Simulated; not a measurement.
Species: Am4+. Configuration: [Rn] 5f5 (the NIST ground configuration). Method: scalar-relativistic Kohn-Sham, r2SCAN, spin-unpolarised, spherical densities, finite nucleus; meta-GGA in the generalised Kohn-Sham scheme; Fermi nuclear charge, rms radius 5.9048 fm; computed with a radial shooting solver on a logarithmic mesh with Libxc functionals.

Normalised radial functions P(r) = r R(r), r in bohr:

r	6s	5f	7s
0.000616	0.0561	0.0000	0.0265
0.0008415	0.0685	0.0000	0.0323
0.00115	0.0828	0.0000	0.0391
0.001558	0.0980	0.0000	0.0462
0.002129	0.1141	0.0000	0.0538
0.002908	0.1288	0.0000	0.0608
0.003973	0.1389	0.0000	0.0655
0.005384	0.1394	0.0000	0.0657
0.007355	0.1236	0.0001	0.0583
0.01005	0.0837	0.0002	0.0395
0.01362	0.0172	0.0005	0.0081
0.01861	-0.0751	0.0015	-0.0355
0.02542	-0.1673	0.0043	-0.0789
0.03445	-0.2091	0.0115	-0.0986
0.04706	-0.1429	0.0299	-0.0673
0.06429	0.0493	0.0714	0.0235
0.08783	0.2565	0.1531	0.1211
0.119	0.2536	0.2800	0.1190
0.1626	-0.0669	0.4310	-0.0330
0.2222	-0.3935	0.5087	-0.1855
0.3011	-0.2158	0.3837	-0.0961
0.4113	0.3823	-0.0100	0.1865
0.562	0.5449	-0.5398	0.2389
0.7616	-0.1169	-0.9160	-0.1034
1.04	-0.8989	-0.9718	-0.4068
1.421	-0.9905	-0.7531	-0.1800
1.942	-0.5535	-0.4415	0.3934
2.632	-0.1709	-0.1919	0.7058
3.595	-0.0239	-0.0533	0.5517
4.912	-0.0013	-0.0081	0.2138
6.657	0.0000	-0.0006	0.0394
9.095	0.0000	0.0000	0.0025

6s: eigenvalue -93.318 eV, 5 radial nodes at r = 0.0145, 0.0601, 0.155, 0.339, 0.731 bohr, <r> = 1.36 bohr, 90 % of the charge inside 1.92 bohr. 5f: eigenvalue -44.343 eV, 1 radial node at r = 0.409 bohr, <r> = 1.18 bohr, 90 % of the charge inside 1.85 bohr. 7s (empty): eigenvalue -30.413 eV, 6 radial nodes at r = 0.0145, 0.0600, 0.154, 0.336, 0.707, 1.58 bohr, <r> = 2.92 bohr, 90 % of the charge inside 4.11 bohr.

Run time: the calculation behind this took 0.16 s on one thread (processor not recorded).
